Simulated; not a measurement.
Results of a calculation; reference values are marked as such.
All-electron atom: I in [Kr] 4d10 5s2 5p5. Code: a radial shooting solver on a logarithmic mesh with Libxc functionals. Model: scalar-relativistic Kohn-Sham, SOGGA, spin-polarised, spherical densities, point nucleus; open shells are filled with parallel spins first (spin-orbit coupling, left out, can overturn this in heavy ions).

X-ray form factor f0, the Fourier transform of the density (f0(0) = 53):

sin(theta)/lambda (1/angstrom)  f0 (electrons)
0.05                                    51.916
0.1                                     49.163
0.15                                    45.735
0.2                                     42.369
0.25                                    39.346
0.3                                     36.673
0.4                                     32.060
0.5                                     28.134
0.6                                     24.854
0.8                                     20.191
1                                       17.271
1.25                                    14.541
1.5                                     12.092
2                                        8.219

Time and hardware: the calculation behind this took 0.28 s (wall time) on one thread (processor not recorded).
